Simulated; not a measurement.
Frontier orbitals of `C=CC#[C][GaH2]`.

```xyz
10

C     2.3585    0.1043    0.6874
C     1.1671   -0.3785    1.0426
C    -0.0167   -0.1839    0.2919
C    -1.0494   -0.0333   -0.3330
Ga   -2.6638    0.2153   -1.3194
H     3.2348   -0.0738    1.2985
H     2.4828    0.6853   -0.2184
H     1.0707   -0.9589    1.9569
H    -2.6063    1.0446   -2.6415
H    -3.9777   -0.4212   -0.7650
```

The species carries charge 0 and has multiplicity 1. Correlated methods include outer-core shells of Ga, which these sets cover unevenly. Scalar relativity is left out up to krypton. All single points use the PBE0-D4/def2-TZVP geometry. Basis def2-TZVPP, the Gaussian-basis code of the program.

Orbital energies of one run (eV). Highest occupied ones, from the top: -6.41, -6.72, -8.00, -8.73, -8.74, -9.92, -11.66, -12.20, -13.34, -16.35, -19.41, -20.79, -20.86, -20.92. Empty: -2.81, -1.17, -0.07, 0.52, 1.08, 1.70.

Which functional gave them?
A. B97M-V
B. ωB97M-V
C. CAM-B3LYP
D. ωB97X-V

A. HOMO energies: B97M-V -6.41, CAM-B3LYP -8.44, ωB97M-V -9.29, ωB97X-V -9.38 eV.

Wall-clock times of runs on this molecule (10 atoms): PBE0-D4/def2-TZVPP single point, 1.9 s; B97M-V/def2-TZVPP single point, 4.4 s; wB97M-V/def2-TZVPP single point, 6 s; PBE0-D4/def2-TZVP vibrational analysis, 1.7 min. They ran on 4 threads of Intel Xeon Platinum 8581C. The hosts were shared, and the program was a development build.
